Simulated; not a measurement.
Es+, configuration [Rn] 5f11 7p1 (not the ground configuration). Calculated with a radial shooting solver on a logarithmic mesh with Libxc functionals: scalar-relativistic Kohn-Sham, BLYP, spin-polarised, spherical densities, finite nucleus; open shells are filled with parallel spins first (spin-orbit coupling, left out, can overturn this in heavy ions); Fermi nuclear charge, rms radius 5.85 fm (estimated from 0.836 A^(1/3) + 0.57 fm).

Unscreened Slater integrals over Kohn-Sham orbitals (cm^-1). They are taken over the spin-up orbitals.

| integral | value |
|---|---|
| F0(7p,7p) | 41548 |
| F2(7p,7p) | 22968 |
| F0(7p,5f) | 53546 |
| F2(7p,5f) | 7931.4 |
| G2(7p,5f) | 2089.5 |
| G4(7p,5f) | 1840.6 |
| F0(7p,6p) | 52332 |
| F2(7p,6p) | 11431 |
| G0(7p,6p) | 2010.4 |
| G2(7p,6p) | 2737.6 |
| F0(7p,6s) | 53236 |
| G1(7p,6s) | 3644.1 |
| F0(5f,5f) | 176460 |
| F2(5f,5f) | 86301 |
| F4(5f,5f) | 55999 |
| F6(5f,5f) | 41004 |
| F0(5f,6p) | 138310 |
| F2(5f,6p) | 59943 |
| G2(5f,6p) | 39312 |
| G4(5f,6p) | 28804 |
| F0(5f,6s) | 162370 |
| G3(5f,6s) | 50226 |
| F0(6p,6p) | 122020 |
| F2(6p,6p) | 66403 |
| F0(6p,6s) | 134830 |
| G1(6p,6s) | 81662 |
| F0(6s,6s) | 154800 |

Derived for the open shells (J is the average intra-shell exchange parameter used in DFT+U). 5f: F4/F2 = 0.649, F6/F2 = 0.475, J = (286 F2 + 195 F4 + 250 F6)/6435 = 7126 cm^-1. 7p: J = F2/5 = 4594 cm^-1.

Run time: the calculation behind this took 0.35 s (wall time) on one thread (processor not recorded).
